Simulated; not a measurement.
Reactions of `C=CC(=C)CC`.

Calculated with an electronic-structure code (gas phase, PBE0-D4/def2-TZVP geometries, no zero-point term in ΔE). CCSD(T)/CBS is the MP2 limit (def2-TZVPP, def2-QZVPP) plus CCSD(T) − MP2 in def2-TZVPP, frozen cores. This one scheme is used for every species. DFT in def2-TZVPP. Elements past krypton have def2 core potentials. For Ge, I, Sn, Te outer-core shells are correlated without core-valence functions, which leaves a few kJ/mol of doubt a bond. Scalar relativity is left out up to krypton. Each species was taken in one conformer, which may not be the lowest.

| reaction | MP2/CBS(def2) (kJ/mol) | PBE0-D4 (kJ/mol) | B2PLYP (kJ/mol) | CCSD(T)/CBS(def2) (kJ/mol) |
| --- | --- | --- | --- | --- |
| `C=CC(=C)CC` + `C=[CH][AlH][CH3]` → `C=[CH][Al]([CH3])[CH3]` + `C=CC(=C)C` | -48 | -49 | -51 | -48 |
| `C=CC(=C)CC` + `C[NH][SnH]([F])[Cl]` → `CC[N](C)[SnH]([F])[Cl]` + `C=CC=C` | 26 | 26 | 26 | 24 |
| `C=CC(=C)CC` + HI → `C=CC(=C)I` + `CC` | 0 | 12 | 7 | 8 |
| `C=CC(=C)CC` + `B[NH][GeH3]` → `B[N]([GeH3])C=C` + `C=CCC` | 33 | 31 | 31 | 31 |
| `C=CC(=C)CC` + `BO` → `BOC=C` + `C=CCC` | 69 | 56 | 51 | 60 |
| `C=CC(=C)CC` + `CC(=O)OC(C)C` → `CCC(C)(C)OC(C)=O` + `C=CC=C` | 8 | 10 | 11 | 6 |
| `C=CC(=C)CC` + `NC[SiH2]Cl` → `CNC[SiH2]Cl` + `C=CC(=C)C` | 33 | 27 | 27 | 31 |
| `C=CC(=C)CC` + H₂Te → `C=CC(=C)[TeH]` + `CC` | -9 | 4 | 0 | -1 |

Largest T1 diagnostic: 0.014, for `BOC=C`.

Wall-clock times of runs on species here: PBE0-D4/def2-TZVP vibrational analysis (15 runs), 1.5 s to 2.9 min each. They ran on 2 to 4 threads of various AMD EPYC, Arm Neoverse and Intel Xeon processors (where recorded), plus one NVIDIA H100 GPU for 2 of the runs. Some shared hosts and GPUs; development build.
